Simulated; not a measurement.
The numbers below are computed, except where a source is named.
Pu LXXII, configuration [Ar] 3d5.

Level of theory: Dirac Kohn-Sham, PBE, spin-unpolarised, spherical densities, finite nucleus; open shells fill j = l - 1/2 first; Fermi nuclear charge, rms radius 5.8948 fm (a radial shooting solver on a logarithmic mesh with Libxc functionals).

Energy parts (eV):
| part | energy |
|---|---|
| total | -658564.50 |
| kinetic | 843900.96 |
| electron-nucleus | -1572450.28 |
| Hartree | 77891.50 |
| exchange-correlation | -7906.68 |

Orbitals (lengths in bohr, moments of r in powers of bohr; <r^-3> diverges for s and p1/2; r(90%) holds 90 % of the orbital's charge):
orbital  occ.  eigenvalue (eV)  r(90%)  <r^-3>
1s1/2       2        -127369.4  0.0245       -
2s1/2       2        -28310.30  0.0862       -
2p1/2       2        -27575.83  0.0745       -
2p3/2       4        -23272.32  0.0881   38690
3s1/2       2        -10697.47   0.202       -
3p1/2       2        -10392.21   0.193       -
3p3/2       4        -9296.207   0.215   10780
3d3/2       4        -8860.082   0.190    1948
3d5/2       1        -8630.555   0.196    1484

The highest occupied level is 3d5/2 at -8630.6 eV. The electron density at the nucleus is 7.183e+06 e/bohr^3. The density falls to 0.001 e/bohr^3 at r = 0.48 bohr. For comparison, the ionisation energy in NIST's Atomic Spectra Database is 8710 eV (theoretical). In exact Kohn-Sham theory the highest level is minus the ionisation energy; the functional's error, spin-orbit coupling or QED terms that a run lacks, the filling of open shells and the uncertainty of a tabulated value can all part the two.

Beside tabulated values, note that spin-unpolarised runs miss the spin-polarisation part of the exchange energy of open shells.

Cost: the run behind this took 0.07 s of wall time on one thread (processor not recorded).
